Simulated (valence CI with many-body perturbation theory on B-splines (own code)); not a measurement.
Values are calculated unless marked as measured or tabulated.
**Rn XXIII: input, log and results**

The program does CI of the valence electrons with many-body perturbation theory for a frozen closed Dirac-Fock core.

Command, and the settings that its task file holds:

```sh
python run_cv.py task.json out
```

```
atom Rn  Z=86  mass_number=222  rms_radius_fm=5.6915
core [Kr] 4d10 4f14 5s1
valence 5s2 5p2
avg = 1
basis = S
breit = 1
cap = 10000
capref = 1200
cscale = 1
de = 0.0
dress = 0
eps = 2e-08
extrap = 1
h = 0.27
hh = 1
l2 = 3
lcore = 6
maxit = 60
n2 = 5
natural = 1
nlev = 20
nno = [3, 3, 3, 2, 1]
nroot = 26
nsp = [3, 3, 2, 1, 0]
pt2 = 1
qed = 1
rpa = 1
s1 = 1
s2 = 1
s3 = 1
screen = 1
tol = 2e-05
whole = 1
```

**Question.** What became of the run, and why?

**Answer.** It gave no result: the perturbation theory needs a core of closed shells. The program said: "the core must hold closed shells only".
